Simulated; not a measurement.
```yaml
crystal:
  periodic: [false, false, false]
  atoms:
    - {symbol: Al, position_ang: [-2.369224, 0.855241, 2.645996]}
    - {symbol: Al, position_ang: [-2.693654, 3.996279, -1.151380]}
    - {symbol: Al, position_ang: [0.854917, -2.373433, 2.642708]}
    - {symbol: Al, position_ang: [3.995228, -2.694613, -1.156313]}
    - {symbol: Al, position_ang: [1.132912, 1.132371, -0.242506]}
    - {symbol: Sb, position_ang: [-0.440315, -0.441206, 1.229328]}
    - {symbol: Sb, position_ang: [-0.567009, 2.437212, -1.893318]}
    - {symbol: Sb, position_ang: [-3.668304, 2.195102, 0.642455]}
    - {symbol: Sb, position_ang: [2.437933, -0.565790, -1.894518]}
    - {symbol: Sb, position_ang: [2.195131, -3.670257, 0.638011]}
    - {symbol: H, position_ang: [-3.398218, -0.221508, 3.236071]}
    - {symbol: H, position_ang: [-1.635876, 1.988220, 3.509953]}
    - {symbol: H, position_ang: [-3.664709, 4.145670, -2.413796]}
    - {symbol: H, position_ang: [-2.052970, 5.209311, -0.326124]}
    - {symbol: H, position_ang: [-0.222866, -3.402892, 3.230175]}
    - {symbol: H, position_ang: [1.987352, -1.642010, 3.508841]}
    - {symbol: H, position_ang: [4.141208, -3.664221, -2.420380]}
    - {symbol: H, position_ang: [5.210617, -2.057049, -0.331914]}
    - {symbol: H, position_ang: [2.120811, 2.121278, 0.528404]}
    - {symbol: H, position_ang: [-1.287479, -1.285933, -0.006510]}
    - {symbol: H, position_ang: [-1.184730, 1.170703, -2.871243]}
    - {symbol: H, position_ang: [0.353200, 3.186178, -3.135768]}
    - {symbol: H, position_ang: [-4.499558, 1.024178, -0.296539]}
    - {symbol: H, position_ang: [-5.079755, 2.924790, 1.294382]}
    - {symbol: H, position_ang: [1.172157, -1.179396, -2.875898]}
    - {symbol: H, position_ang: [3.189773, 0.357000, -3.133174]}
    - {symbol: H, position_ang: [1.024165, -4.503336, -0.299374]}
    - {symbol: H, position_ang: [2.926562, -5.080688, 1.290231]}
basis:
  gaussian: {orbitals: def2-TZVP}
magnetization: {spin_polarized: true, initial_magnetization: 2}
hamiltonian: {xc: pbe0, dispersion: d4}
scf: {omitted_lower_state_checks: [starts]}
output: {orbitals: {seedname: orbitals}}
```

```sh
$ dft run in.yaml --threads 4 --pin off --events-out ev --progress --plain --max-ram 6963MiB
```

Q: Does this run fit into the memory that it is given?

A: No. It has 543 basis functions, and the program plans for 12 GiB where 7 GiB are given.

Cost: the PBE0-D4/def2-TZVP single point behind this (28 atoms in its input) lasted 19 s of wall time on 4 threads of Arm Neoverse V1. The host was shared with other jobs. The program was a development build.
